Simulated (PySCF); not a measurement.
Al(H)(F)2(AsH3) (AlAsF2H4), SMILES [AsH3].[AlH]([F])[F] (of its parts, which are bonded in the computed structure), neutral, multiplicity 1. Atoms are numbered in the order given.

```xyz
8

Al     1.3571     0.4520     0.0000
H      1.4995     2.0166     0.0000
F      1.6145    -0.4008     1.4189
F      1.6145    -0.4008    -1.4189
As    -1.2786    -0.0032     0.0000
H     -2.1681     0.4458    -1.1397
H     -1.6723    -1.4637     0.0000
H     -2.1681     0.4458     1.1397
```
Charge 0, spin multiplicity 1.

Geometry: B3LYP-D3(BJ)/def2-SVP. The structure was generated by enumeration; whether it is a known compound was not checked.

These are PBE/def2-TZVP (PySCF) values and carry that method's errors.

ESP charges are fitted to the potential on shells at 1.4 to 2.0 van der Waals radii. Atomic charges (e):

```csv
atom,meta-Löwdin,Löwdin,IAO,Mulliken,ESP fit
Al1,0.95,-0.37,1.09,0.54,___
H2,-0.16,-0.12,-0.23,-0.11,-0.28
F3,-0.54,-0.03,-0.57,-0.34,___
F4,-0.54,-0.03,-0.57,-0.34,___
As5,0.17,0.53,0.23,-0.05,-0.03
H6,0.04,0.00,0.02,0.10,___
H7,0.04,0.01,0.02,0.10,___
H8,0.04,0.00,0.02,0.10,___
```

Problem. What belongs in the gaps? (Estimate from the structure and the level; the computed values follow.)

Solution. 
- Al1, ESP fit: 0.93
- F3, ESP fit: -0.42
- F4, ESP fit: -0.42
- H6, ESP fit: 0.07
- H7, ESP fit: 0.09
- H8, ESP fit: 0.07
